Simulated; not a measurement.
Ga(NH2tBu)Me3 (C7H20GaN), relaxed as a singlet with RKS PBE-D4/def2-SVP, starting from the GFN2-xTB geometry. Force threshold 0.03 eV/Å.

Start:

```tsv
atom	x (Å)	y (Å)	z (Å)
Ga1	-1.163	1.261	-0.362
N2	-0.045	-0.668	-0.504
C3	1.068	-1.198	0.303
C4	1.429	-2.610	-0.172
C5	2.256	-0.257	0.134
C6	0.615	-1.221	1.759
H7	-0.834	-1.315	-0.453
H8	0.233	-0.643	-1.486
H9	0.579	-3.282	-0.067
H10	2.250	-3.009	0.418
H11	1.736	-2.599	-1.216
H12	2.577	-0.225	-0.905
H13	1.965	0.745	0.440
H14	3.093	-0.586	0.745
H15	0.328	-0.215	2.059
H16	-0.242	-1.879	1.883
H17	1.417	-1.570	2.404
C18	0.242	2.708	-0.662
H19	0.952	2.457	-1.456
H20	0.821	2.952	0.234
H21	-0.255	3.634	-0.970
C22	-2.111	1.167	1.442
H23	-2.996	1.812	1.418
H24	-1.499	1.514	2.279
H25	-2.466	0.161	1.687
C26	-2.305	0.778	-1.990
H27	-2.881	-0.146	-1.861
H28	-1.724	0.670	-2.913
H29	-3.040	1.566	-2.186
```

| step | energy (eV) | largest force component (eV/Å) | SCF passes |
| --- | --- | --- | --- |
| 1 | -61421.0545 | 0.774 | 21 |
| 2 | -61421.1998 | 0.282 | 19 |
| 3 | -61421.2129 | 0.084 | 19 |
| 4 | -61421.2149 | 0.045 | 20 |
| 5 | -61421.2152 | 0.026 | 20 |

Force components are those of the run's own axes.

End:

Cartesian coordinates in Å:
```
Ga -1.1677 1.2425 -0.3816
N -0.0808 -0.6798 -0.5326
C 1.0558 -1.1724 0.3087
C 1.4482 -2.5914 -0.1394
C 2.2365 -0.2113 0.1226
C 0.5947 -1.1844 1.7714
H -0.8579 -1.3559 -0.4773
H 0.2039 -0.6891 -1.5239
H 0.5985 -3.2969 -0.0257
H 2.2907 -2.9805 0.4670
H 1.7666 -2.6018 -1.2028
H 2.5547 -0.1665 -0.9399
H 1.9703 0.8138 0.4414
H 3.1041 -0.5536 0.7198
H 0.3195 -0.1680 2.1106
H -0.2906 -1.8394 1.9087
H 1.4036 -1.5680 2.4234
C 0.2444 2.6396 -0.6555
H 0.9366 2.3924 -1.4876
H 0.8536 2.8329 0.2520
H -0.2470 3.5995 -0.9231
C -2.0795 1.1223 1.4014
H -2.9352 1.8308 1.4184
H -1.4202 1.3921 2.2523
H -2.4978 0.1130 1.6010
C -2.3162 0.8213 -1.9820
H -2.9282 -0.0968 -1.8469
H -1.7289 0.7037 -2.9185
H -3.0315 1.6518 -2.1617
```

By distances, no bond broke or formed. The bond that changes most is Ga1–C18, from 2.04 to 2.01 Å (atoms count from 1).

No frequencies were taken in this run, so the end may be a saddle point.

It took 17 s on 4 threads of Arm Neoverse V2 on a shared host.
